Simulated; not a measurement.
CH6AlBO can be A, `OB[CH2][AlH2]`, or B, `B[CH2][AlH][OH]`.

Program: an electronic-structure code. Geometries: PBE0-D4/def2-TZVP. ΔE: electronic, gas phase. CCSD(T)/CBS adds triple-zeta CCSD(T) − MP2 to the extrapolated MP2 energy (def2 sets, frozen cores). DFT in def2-TZVPP. B3LYP here is the variant with VWN-RPA as its local correlation; programs differ in this. Each species was taken in one conformer, which may not be the lowest.

A:

Z-matrix (Å, degrees):
```
C
B 1 1.538
Al 1 1.960 2 109.3
H 1 1.096 2 111.3 3 -115.4
H 1 1.094 2 113.3 3 118.7
O 2 1.366 1 119.2 3 -89.5
H 2 1.206 1 122.1 3 87.3
H 3 1.588 1 120.1 2 -67.9
H 3 1.587 1 120.1 2 113.0
H 6 0.959 2 112.9 1 178.5
```

B:

Z-matrix (Å, degrees):
```
C
Al 1 1.973
B 1 1.509 2 102.1
H 1 1.095 2 101.1 3 -121.2
H 1 1.094 2 102.4 3 122.1
O 2 1.693 1 116.1 3 -87.8
H 2 1.582 1 123.1 3 96.2
H 3 1.199 1 120.9 2 89.7
H 3 1.202 1 120.5 2 -84.8
H 6 0.956 2 123.8 1 -176.6
```

(1) Which is lower in electronic energy at CCSD(T)/CBS, and by how much? (An estimate is asked.)

(2) Give E(B) − E(A) in kcal/mol with HF/def2-TZVPP, B3LYP, CCSD(T)/def2-TZVPP, r2SCAN-D4, PBE-D4, ωB97M-V, CCSD(T)/def2-SVP. (Estimate.)

(3) Does the order hold for the free energy at 298.15 K (harmonic terms from PBE0-D4)? (Estimate.)

Largest T1 diagnostic: 0.013.

Results:

(1) The calculation gave: B, by 3.7 kcal/mol.

(2) The program gave: HF/def2-TZVPP -1.8, B3LYP -2.9, CCSD(T)/def2-TZVPP -3.0, r2SCAN-D4 -3.3, PBE-D4 -1.8, ωB97M-V -2.6, CCSD(T)/def2-SVP 2.6. The order is the other way round with CCSD(T)/def2-SVP.

(3) The calculation gave: Yes: G(B) − G(A) = -3.6 kcal/mol, for one conformer each. Modes under 60 cm⁻¹, often nearly free rotors, make the harmonic entropy too high.

Leaving LDA and LC-ωPBE aside and taking each functional with its dispersion term where it has one, the values, not all of them listed here, spread over 3.2 kcal/mol, from B2PLYP to B97M-V. LDA lies +1.5 kcal/mol from PBE without D4. In def2-TZVPP, CCSD(T) changes the Hartree–Fock value by −1.3 kcal/mol (the triples alone add −0.1 kcal/mol) and MP2 changes it by −2.2 kcal/mol.

Wall-clock times of runs on species here (10 atoms): PBE-D4/def2-TZVPP single point (2 runs), 2.7 to 3.5 s each; PBE0-D4/def2-TZVPP single point (2 runs), 2.7 to 3.6 s each; r2SCAN-D4/def2-TZVPP single point (2 runs), 4.7 to 7 s each; B97M-V/def2-TZVPP single point (2 runs), 10 to 13 s each; PBE0-D4/def2-TZVP relaxation (2 runs), 49 to 91 s each; PBE0-D4/def2-TZVP vibrational analysis (2 runs), 1.9 to 2.6 min each. They ran on 2 threads of Arm Neoverse V1 or Arm Neoverse V2. The hosts were shared, and the program was a development build.
